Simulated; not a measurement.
Consider the formal exchange of groups at the Si–F bond: `F[SiH2][SiH2]F` + `C=O` → `O=C[SiH2][SiH2]F` + H–F.

Computed with an electronic-structure code on PBE0-D4/def2-TZVP structures; ΔE is electronic, products minus reactants. CCSD(T)/CBS is the MP2 limit (def2-TZVPP, def2-QZVPP) plus CCSD(T) − MP2 in def2-TZVPP, frozen cores. This one scheme is used for every species. DFT in def2-TZVPP. Each species was taken in one conformer, which may not be the lowest.

```json
{"species": "`F[SiH2][SiH2]F`", "B2PLYP energy (Eh)": "-780.95090"}
{"species": "`C=O`", "B2PLYP energy (Eh)": "-114.46841"}
{"species": "`O=C[SiH2][SiH2]F`", "B2PLYP energy (Eh)": "-794.92783"}
{"species": "H–F", "B2PLYP energy (Eh)": "-100.43758"}
```

Problem. Work out ΔE.

Solution. ΔE = (-794.92783) + (-100.43758) − (-780.95090) − (-114.46841) = 0.05390 Eh = +1.47 eV. CCSD(T)/CBS gives +1.37 eV.

Largest T1 diagnostic among the species: 0.015.

The D4 term adds −0.08 eV with B3LYP and −0.05 eV with PBE0; it sums over pairs of atoms, weighted by their polarisabilities, and B3LYP, whose exchange is more repulsive, gets the larger term. In def2-TZVPP, CCSD(T) changes the Hartree–Fock value by −0.32 eV (the triples alone add −0.05 eV) and MP2 changes it by −0.30 eV. From PBE to PBE0 (25 % exact exchange), in def2-TZVPP and without D4, ΔE moves by +0.05 eV.

B3LYP here is the variant with VWN-RPA as its local correlation; programs differ in this.

Wall times of runs on species here (2 to 10 atoms): PBE0-D4/def2-TZVPP single point (4 runs), 0.15 to 2.9 s each on 2 to 4 threads; MP2/def2-QZVPP single point, 22 s on 4 threads. They ran on AMD EPYC 7R13 or Arm Neoverse V1 (where recorded). Some hosts were shared, so the times are rough. The program was a development build.
